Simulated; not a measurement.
Task: Cn, 112 electrons, occupied as [Rn] 5f14 6d10 7s2 (a chosen configuration; the ground configuration is not known). All-electron calculation, Dirac Kohn-Sham, PBE, spin-unpolarised, spherical densities, finite nucleus; Fermi nuclear charge, rms radius 6.07 fm (estimated from 0.836 A^(1/3) + 0.57 fm). Program: a radial shooting solver on a logarithmic mesh with Libxc functionals. Some entries of the table are withheld. Estimate them.

orbital  occ.  eigenvalue (eV)  <r> (bohr)  r(max) (bohr)
1s1/2       2        -191334.8    0.009826       0.005281
2s1/2       2        -38862.67     0.04028        0.03464
2p1/2       2        -37902.27     0.03121        0.02255
2p3/2       4        -27061.68     0.04461        0.03458
3s1/2       2        -10401.66      0.1068        0.09979
3p1/2       2              (1)     0.09862        0.09065
3p3/2       4              (2)      0.1225         0.1139
3d3/2       4        -6537.998      0.1044        0.08610
3d5/2       6        -6090.332      0.1109        0.09178
4s1/2       2        -2962.770      0.2292         0.2211
4p1/2       2              (3)      0.2246         0.2152
4p3/2       4              (4)      0.2681         0.2578
4d3/2       4        -1608.947      0.2595            (5)
4d5/2       6        -1488.501      0.2710            (6)
4f5/2       6        -1001.313      0.2503         0.2082
4f7/2       8        -965.9063      0.2557         0.2128
5s1/2       2        -762.5407      0.4539         0.4407
5p1/2       2        -656.3185      0.4610         0.4444
5p3/2       4        -443.3722      0.5467         0.5245
5d3/2       4        -288.0240      0.5783         0.5421
5d5/2       6        -257.8738      0.6040         0.5647
6s1/2       2        -134.4054         (7)         0.8750
6p1/2       2              (8)      0.9940         0.9184
5f5/2       6         -75.1005      0.7031         0.6082
5f7/2       8         -68.7861      0.7201         0.6206
6p3/2       4              (9)       1.232          1.114
6d3/2       4             (10)       1.666          1.347
7s1/2       2          -9.3245       2.463          2.076
6d5/2       6             (11)       1.826          1.435

Result: 
(1) 3p1/2 eigenvalue (eV): -9921.243
(2) 3p3/2 eigenvalue (eV): -7301.993
(3) 4p1/2 eigenvalue (eV): -2725.714
(4) 4p3/2 eigenvalue (eV): -1980.188
(5) 4d3/2 r(max) (bohr): 0.2438
(6) 4d5/2 r(max) (bohr): 0.2547
(7) 6s1/2 <r> (bohr): 0.9308
(8) 6p1/2 eigenvalue (eV): -96.2685
(9) 6p3/2 eigenvalue (eV): -52.4716
(10) 6d3/2 eigenvalue (eV): -10.1537
(11) 6d5/2 eigenvalue (eV): -6.9807

Cost: the run behind this took 0.19 s of wall time on one thread (processor not recorded).
